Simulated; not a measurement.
A geometry optimisation was started from the structure below. [Cu(OH2)4]2+, multiplicity 4.

```xyz
13

Cu    -0.0079     0.0345    -0.0137
O      1.9428    -0.5696    -0.1418
H      2.2590    -0.9086    -1.0087
H      2.2993    -1.1580     0.5222
O      0.5925     1.8909     0.1668
H      1.0433     2.3440    -0.6251
H      1.0587     2.1908     0.9743
O     -1.9352     0.5895     0.1264
H     -2.3416     1.0207    -0.6190
H     -2.1958     1.0258     0.9388
O     -0.5704    -1.8982    -0.1210
H     -1.0865    -2.3089     0.6855
H     -1.0582    -2.2531    -0.8846
```
Charge +2, spin multiplicity 4.

Level of theory: PBE0/def2-TZVP, unrestricted.

The run did not converge; its last values are not results. Cause: geometry relaxation did not converge after 150 steps: max|allowed force component| = 4.58e-2 eV/Å (threshold 4.0e-3). The complex fell apart during the optimisation: two waters stayed on Cu, while the other two ended tens of Å away and were still moving outwards. More steps or a looser threshold would not give a bound [Cu(OH2)4]2+. Cu(II) is d9, with a doublet ground state; the quartet is an excited state.

It made 150 energy evaluations.
